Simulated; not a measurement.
Reaction: H5Si2OF (fluoro(silyloxy)silane, SMILES F[SiH2]O[SiH3]) → H3SiO (SMILES [O][SiH3], doublet) + SiH2F (SMILES F[SiH2], doublet) (the O-Si bond breaks)
Each species at its own B3LYP-D3(BJ)/def2-TZVP minimum, one conformer.

Total energies in hartree. Radicals and triplets start from unrestricted determinants; spin-orbit coupling is neglected. Cores are frozen in correlated methods. No relativity.

| species | HF/cc-pV(T+d)Z | CCSD(T)/cc-pV(T+d)Z | HF/cc-pV(Q+d)Z | CCSD(T)/cc-pV(Q+d)Z | CCSD(T)/cc-pV(D+d)Z | CCSDT(Q)/cc-pV(D+d)Z |
|---|---|---|---|---|---|---|
| 1: H5Si2OF (fluoro(silyloxy)silane, SMILES F[SiH2]O[SiH3]) | -755.35031 | -756.14151 | -755.37541 | -756.22578 | -755.86278 | -755.86493 |
| 2: H3SiO (SMILES [O][SiH3], doublet) | -365.56711 | -365.92715 | -365.57757 | -365.96269 | -365.80851 | -365.80990 |
| 3: SiH2F (SMILES F[SiH2], doublet) | -389.60431 | -389.98995 | -389.61844 | -390.03521 | -389.84503 | -389.84616 |

Question: Work out the bond dissociation energy (enthalpy at 298 K, B3LYP-D3(BJ) rigid-rotor harmonic-oscillator terms) in kcal/mol: take Hartree-Fock from cc-pV(Q+d)Z, extrapolate the CCSD(T) correlation energy as X^-3 (X = 3, 4), and add CCSDT(Q) - CCSD(T) in cc-pV(D+d)Z. The further terms named in the bracket sum to -0.00630 hartree. 1 hartree = 627.51 kcal/mol.

Answer: 
Species 1: correlation (64·(-0.85037) - 27·(-0.79120))/37 = -0.89355; step -0.00215; E1 = -755.37541 + (-0.89355) + (-0.00215) = -756.27111
Species 2: correlation (64·(-0.38512) - 27·(-0.36004))/37 = -0.40342; step -0.00139; E2 = -365.57757 + (-0.40342) + (-0.00139) = -365.98238
Species 3: correlation (64·(-0.41677) - 27·(-0.38564))/37 = -0.43949; step -0.00113; E3 = -389.61844 + (-0.43949) + (-0.00113) = -390.05906
-1·E1 +1·E2 +1·E3 -0.00630 = 0.22337 hartree = 140.2 kcal/mol.
